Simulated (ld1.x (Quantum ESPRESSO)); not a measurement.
Pa ultrasoft: all-electron and pseudo phase curves

Pa (Z = 91), ultrasoft, made with ld1.x (Quantum ESPRESSO) 7.5 (PBEsol, scalar-relativistic). Core [Xe] 4f14 5d10, reference 5f2 6s2 6p6 6d1 7s2 7p0. Waves: 6s (bound): rcut 1.90, rcutus 2.15 bohr; 7s (bound): rcut 1.90, rcutus 2.15 bohr; 6p (bound): rcut 2.75, rcutus 3.60 bohr; 7p (bound, empty): rcut 2.75, rcutus 3.60 bohr; 6d (bound): rcut 3.15, rcutus 3.35 bohr; 6d channel at 0.6 Ry: rcut 3.15, rcutus 3.35 bohr; 5f (bound): rcut 1.75, rcutus 1.90 bohr; 5f channel at 1.4 Ry: rcut 1.75, rcutus 1.90 bohr. Local part: all-electron potential smoothed inside 1.45 bohr (lloc = -1). Core correction: none. Augmentation charge: built from norm-conserving waves at rcut, not smoothed further.

The phase is arctan(r·u′/u) with u = r·R(r), unwrapped; energies in Ry, scanned from -5 to 5 Ry. A pole is an energy at which the radial function vanishes at the test radius. The pseudo phase is shifted by a multiple of π to meet the all-electron one at the reference energy, and phase errors are pseudo minus all-electron; the curves can meet again beyond the range given. Levels narrower than the energy grid can be missing from the lists of poles. n/a: not evaluated, since a narrow level or a reset projector energy made the automatic matching unsafe.

For each channel, where are the poles, and over which energies does the pseudopotential scatter like the atom?

```csv
channel,radius (bohr),reference energy (Ry),"poles, all-electron","poles, pseudo",unbroken range about the reference energy with phases within 0.05 rad,phase error 1 Ry above the reference energy (rad)
s,3.89,-0.31,"-3.35, 0.71","0.96, 4.39",n/a,n/a
p,3.89,-0.08,"-1.61, 1.76","-1.66, 4.68",not even at the reference energy,+1.998
d,3.89,-0.18,"0.21, 3.48",0.28,not even at the reference energy,+0.111
f,3.89,-0.17,"-0.13, 2.24","-0.24, 2.66",not even at the reference energy,+0.121
```

A Bessel basis up to 400 Ry misses an occupied level by 1.05 Ry, so cutoffs and ghosts were not judged. Its overlap operator is not positive definite in a basis up to 400 Ry (lowest eigenvalue p -0.97, d -1.81), so the file is unfit for use: the generalised eigenproblem breaks down once the basis is large enough, and its test numbers describe a broken file. The potential misses its own reference levels by up to 1.4 eV, so it is not fit for use.

Phases in the d channel:

```tsv
E (Ry)	all-electron	pseudo
-5.00	1.454	1.454
-4.48	1.447	1.447
-3.96	1.439	1.438
-3.44	1.428	1.428
-2.92	1.415	1.415
-2.40	1.397	1.397
-1.88	1.371	1.372
-1.36	1.327	1.329
-0.84	1.223	1.241
-0.32	0.329	0.214
0.20	-1.567	-1.538
0.72	-1.776	-1.686
1.24	-2.106	-1.788
1.76	-3.854	-1.948
2.28	-4.488	-2.429
2.80	-4.628	-3.837
3.32	-4.697	-4.366
3.84	-4.747	-4.521
4.36	-4.799	-4.594
4.88	-4.877	-4.637
```

The run behind this took 1.9 s of wall time on one thread (processor not recorded).
